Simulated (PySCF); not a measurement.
Family: molecular n-dopants and donors. All species are isolated molecules in the gas phase. Each species was relaxed from one start; no search for lower structures was made at this level. Strings in code marks are SMILES.

The dipole moment from two functionals at the same geometries (B3LYP-D3(BJ)/def2-SVP), both in PySCF: PBE-D3(BJ)/def2-SVP and CAM-B3LYP-D3(BJ)/def2-SVP. 

```json
[
 {"species": "TTF `C1=CSC(=C2SC=CS2)S1`", "PBE-D3(BJ)/def2-SVP (D)": "0.00"},
 {"species": "dihydrodimethylphenazine `CN1c2ccccc2N(C)c2ccccc21`", "PBE-D3(BJ)/def2-SVP (D)": "0.62"},
 {"species": "dipyranylidene `C1=CC(=C2C=COC=C2)C=CO1`", "PBE-D3(BJ)/def2-SVP (D)": "0.00"}
]
```

What does CAM-B3LYP-D3(BJ)/def2-SVP give for each?


- TTF `C1=CSC(=C2SC=CS2)S1`: 0.00
- dihydrodimethylphenazine `CN1c2ccccc2N(C)c2ccccc21`: 0.48
- dipyranylidene `C1=CC(=C2C=COC=C2)C=CO1`: 0.00
Over these rows, drawn at random from the members with no instability flagged (it was tested for open shells, ions and some series alone), PBE minus CAM-B3LYP-D3(BJ): mean +0.05 D, from 0.00 D to +0.14 D.
